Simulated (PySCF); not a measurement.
Values are calculated unless marked as measured or tabulated.
## C3H9GeO

C3H9GeO is a small molecule (built as: C site whose three back bonds go to CH3, CH3, OGeH3), neutral, doublet. The structure, one conformer, was relaxed in the gas phase by PBE0-D3(BJ)/def2-SVP. No frequency run checks that it is a minimum.

SMILES: C[C](C)[O][GeH3]

```xyz
14

C    -0.513   -0.260   -0.117
C    -0.706    1.217   -0.161
C    -1.660   -1.170    0.137
O     0.667   -0.743    0.366
Ge    2.273   -0.041   -0.015
H    -0.716    1.667    0.855
H     0.093    1.729   -0.726
H    -1.661    1.472   -0.643
H    -1.374   -2.212   -0.073
H    -1.996   -1.134    1.196
H    -2.525   -0.906   -0.490
H     2.442    1.310    0.704
H     3.254   -1.086    0.527
H     2.394    0.136   -1.542
```
Atom numbers follow the order of the file, from 1.

EPR values by unrestricted B3LYP, IGLO-III on C O, def2-TZVP-core on Ge, pcH-1 on H (-core: s and p functions uncontracted, three tight s functions added).

**Question.** Predict g and the largest hyperfine couplings. Where does the spin sit?

**Answer.** g = 2.0016, 2.0019, 2.0040. The spin sits on C1 (90 %, bonded to 2 C + 1 O) by Mulliken populations.
```tsv
atom	isotope	isotropic (MHz)	dipolar, principal values (MHz)
C1	13C	159.8	-74.5, -73.1, 147.7
H10	1H	123.4	-3.7, -3.1, 6.9
H6	1H	120.4	-3.9, -3.1, 7.0
H7	1H	46.5	-5.2, -4.2, 9.4
O4	17O	-10.5	-43.6, 20.9, 22.7
H9	1H	31.4	-5.0, -4.2, 9.2
```

**Question.** How do the isotropic couplings move with BHandHLYP?

**Answer.** C1 159.8 to 197.7 MHz, H10 123.4 to 125.2 MHz, H6 120.4 to 122.4 MHz, H7 46.5 to 47.5 MHz.

Hyperfine couplings lack scalar relativity, which matters from Cu on.

Run times: two timed runs behind this (inputs of 14 atoms) took 2.5 min of wall time each, on one thread of Arm Neoverse V2. The hosts were shared, so the times are rough.
